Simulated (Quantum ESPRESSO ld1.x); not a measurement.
All-electron atom: Fr6+ in [Hg] 6p1. All-electron calculation, non-relativistic Kohn-Sham, LDA (Slater exchange, VWN5 correlation), spin-unpolarised, spherical densities, point nucleus; relativity is left out, which matters for an element this heavy. Program: ld1.x of Quantum ESPRESSO 7.5.

Radial electron density D(r) = 4 pi r^2 rho(r):

```
   r/bohr * D(r) (the largest magnitude, 160, reaches the edge; | marks zero)
0.0008957 |*
 0.001034 | *
 0.001204 | *
 0.001391 |  *
 0.001619 |   *
  0.00187 |    *
 0.002159 |      *
 0.002514 |       *
 0.002903 |         *
 0.003353 |            *
 0.003903 |               *
 0.004508 |                  *
 0.005206 |                     *
 0.006061 |                         *
    0.007 |                             *
 0.008149 |                                *
 0.009411 |                                   *
  0.01087 |                                     *
  0.01265 |                                      *
  0.01461 |                                     *
  0.01688 |                                    *
  0.01965 |                                   *
  0.02269 |                                   *
   0.0262 |                                    *
   0.0305 |                                       *
  0.03523 |                                            *
  0.04101 |                                                 *
  0.04736 |                                                     *
   0.0547 |                                                      *
  0.06368 |                                                    *
  0.07354 |                                                *
  0.08493 |                                              *
  0.09887 |                                              *
   0.1142 |                                                 *
   0.1329 |                                                    *
   0.1535 |                                                  *
   0.1773 |                                           *
   0.2064 |                                   *
   0.2384 |                                *
   0.2753 |                                  *
   0.3205 |                                     *
   0.3701 |                                   *
   0.4275 |                            *
   0.4976 |                  *
   0.5747 |            *
    0.669 |          *
   0.7727 |          *
   0.8923 |         *
    1.039 |      *
      1.2 |    *
    1.386 |  *
    1.613 | *
    1.863 |*
    2.151 |*
    2.505 *
    2.892 *
    3.367 *
    3.889 *
    4.491 *
    5.228 *
```

D(r) has 4 maxima, at r = 0.0131, 0.0534, 0.135, 0.331 bohr, and minima at 0.0223, 0.0898, 0.240 bohr, inside which lie 1.92, 11.43, 30.72 electrons.

Timing: the run behind this took 1.3 s of wall time on one thread (processor not recorded).
